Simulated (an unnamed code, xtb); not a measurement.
## CH2Cl2Si: which of two structures lies lower

Structure X is a singlet given by its coordinates and structure Y is `ClC[Si]Cl`, a singlet. Both are isolated molecules in the gas phase, relaxed with B3LYP/6-31G*; the shapes shown needn't be the lowest conformers.

X (Å):

```yaml
atoms:
  - { symbol: C, position_ang: [-0.4170, 0.6762, 0.6491] }
  - { symbol: Cl, position_ang: [0.3788, 2.3363, 0.8287] }
  - { symbol: Cl, position_ang: [2.1866, -0.7688, -0.1174] }
  - { symbol: Si, position_ang: [0.6071, 0.3707, -0.9706] }
  - { symbol: H, position_ang: [-0.1976, 0.1041, 1.5509] }
  - { symbol: H, position_ang: [-1.4881, 0.8515, 0.5347] }
```

Close contacts (Å): C1–Cl2 1.85, C1–Si4 1.94, Cl2–Si4 2.67, Cl3–Si4 2.13, C1–H5 1.09, C1–H6 1.09.

Y (Å):

```xyz
6

C    -2.9279    0.3718   -0.7385
Cl   -3.7899    1.9708   -0.8494
Cl   -0.5478   -1.4495   -1.0671
Si   -1.1108    0.5751   -1.3742
H    -3.4955   -0.3543   -1.3311
H    -2.9667    0.0444    0.3065
```

Which of the two would you expect CCSD(T)/def2-TZVP electronic energies to favour?

Structure X; the calculation gives E(Y) − E(X) = +1.60 kcal/mol.

The same difference at several levels:

```
             level      geometry  E(Y) − E(X) (kcal/mol)  departure from the last row (kcal/mol)  job, with rough time for the two
          GFN2-xTB      GFN2-xTB                     −0.49                                   −2.09                      optimisation
         HF/STO-3G      GFN2-xTB                     −1.65                                   −3.25              single point, 0.34 s
r2SCAN-D4/def2-SVP      GFN2-xTB                     −0.04                                   −1.65               single point, 4.4 s
      B3LYP/6-31G*  B3LYP/6-31G*                     +0.83                                   −0.77                optimisation, 33 s
      HF/def2-TZVP  B3LYP/6-31G*                     −0.33                                   −1.93           part of the CCSD(T) run
     MP2/def2-TZVP  B3LYP/6-31G*                     +2.26                                   +0.66           part of the CCSD(T) run
 CCSD(T)/def2-TZVP  B3LYP/6-31G*                     +1.60                                                        single point, 78 s
```

HF/STO-3G puts the two in the other order. GFN2-xTB, r2SCAN-D4/def2-SVP, HF/def2-TZVP find them nearly level. The largest departure from CCSD(T)/def2-TZVP is that of HF/STO-3G, 3.25 kcal/mol.

With harmonic frequencies from B3LYP/6-31G* (ideal gas, rigid rotor, one conformer each, 298.15 K, 1 atm): on the last row, ΔE + ΔZPE = +1.27, ΔH = +1.36, ΔG = +0.98 kcal/mol.

The correlated steps freeze 16 core orbitals. Mirror images aren't counted in ΔG. Run with the unnamed code, xtb 6.7.1; the last row on 1 thread of Arm Neoverse V2 on a shared host.

Wall time of the runs with 6 atoms in the input: unnamed code (10 runs), 0.16 to 70 s each. They ran on one thread of Arm Neoverse V2. The times give a sense of scale. The machines were shared with other jobs. The unnamed code was a development build.
